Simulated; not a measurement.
Relaxation of C$_{2}$H$_{6}$AlBO$_{2}$Si (13 atoms, charge 0, multiplicity 1), to a largest force component of 0.02 eV/Å in at most 40 steps.

All numbers below come from an electronic-structure code, RKS B3LYP/STO-3G.

```xyz
13
Properties=species:S:1:pos:R:3
C 0.207 -2.332 0.064
Si -0.175 -0.946 1.304
O -1.777 -0.393 1.100
B -0.899 0.732 0.557
C -0.788 1.837 -0.522
O -1.767 2.417 -0.980
Al 1.043 2.360 -1.083
H 0.196 -1.834 -0.975
H 1.152 -2.729 0.298
H -0.629 -3.061 0.148
H -0.007 -1.242 2.754
H 2.307 1.623 -0.454
H 1.158 3.532 -2.196
```

Question: Where does it end, and by what steps?

Answer: The run ended unconverged. Limits of this set-up: minimal basis. After 39 steps the energy has fallen by 1.803 eV; O6 moved furthest, 2.44 Å.

```json
{"step": "0", "energy less start (eV)": "0.0000", "largest force component (eV/Å)": "6.983", "accepted": "yes"}
{"step": "2", "energy less start (eV)": "-1.4736", "largest force component (eV/Å)": "2.095", "accepted": "yes"}
{"step": "4", "energy less start (eV)": "-1.6630", "largest force component (eV/Å)": "0.339", "accepted": "yes"}
{"step": "6", "energy less start (eV)": "-1.6883", "largest force component (eV/Å)": "0.293", "accepted": "no"}
{"step": "8", "energy less start (eV)": "-1.7070", "largest force component (eV/Å)": "0.134", "accepted": "yes"}
{"step": "10", "energy less start (eV)": "-1.7027", "largest force component (eV/Å)": "0.784", "accepted": "no"}
{"step": "12", "energy less start (eV)": "-1.7297", "largest force component (eV/Å)": "0.174", "accepted": "yes"}
{"step": "14", "energy less start (eV)": "-1.7347", "largest force component (eV/Å)": "0.688", "accepted": "no"}
{"step": "16", "energy less start (eV)": "-1.7504", "largest force component (eV/Å)": "0.172", "accepted": "yes"}
{"step": "18", "energy less start (eV)": "-1.7571", "largest force component (eV/Å)": "0.595", "accepted": "yes"}
{"step": "20", "energy less start (eV)": "-1.7675", "largest force component (eV/Å)": "0.170", "accepted": "yes"}
{"step": "22", "energy less start (eV)": "-1.7767", "largest force component (eV/Å)": "0.204", "accepted": "yes"}
{"step": "24", "energy less start (eV)": "-1.7811", "largest force component (eV/Å)": "0.274", "accepted": "yes"}
{"step": "26", "energy less start (eV)": "-1.7886", "largest force component (eV/Å)": "0.113", "accepted": "yes"}
{"step": "28", "energy less start (eV)": "-1.7915", "largest force component (eV/Å)": "0.257", "accepted": "no"}
{"step": "30", "energy less start (eV)": "-1.7958", "largest force component (eV/Å)": "0.145", "accepted": "yes"}
{"step": "32", "energy less start (eV)": "-1.7980", "largest force component (eV/Å)": "0.081", "accepted": "yes"}
{"step": "34", "energy less start (eV)": "-1.8006", "largest force component (eV/Å)": "0.063", "accepted": "yes"}
{"step": "36", "energy less start (eV)": "-1.8016", "largest force component (eV/Å)": "0.063", "accepted": "yes"}
{"step": "38", "energy less start (eV)": "-1.8026", "largest force component (eV/Å)": "0.025", "accepted": "yes"}
{"step": "39", "energy less start (eV)": "-1.8025", "largest force component (eV/Å)": "0.078", "accepted": "no"}
```

```xyz
13
Properties=species:S:1:pos:R:3
C 0.437 -2.493 0.510
Si -0.664 -1.093 1.114
O -1.359 -0.263 -0.343
B -0.667 0.648 0.377
C -0.257 2.174 0.152
O -0.525 3.082 1.013
Al 0.707 2.557 -1.521
H 1.252 -2.126 -0.127
H 0.892 -3.016 1.361
H -0.134 -3.235 -0.066
H -1.795 -1.625 1.852
H 2.035 1.892 -1.753
H 0.101 3.462 -2.554
```

Run time: 2.7 min on 1 thread of Arm Neoverse V1, on a shared host, peak memory 0.17 GiB.
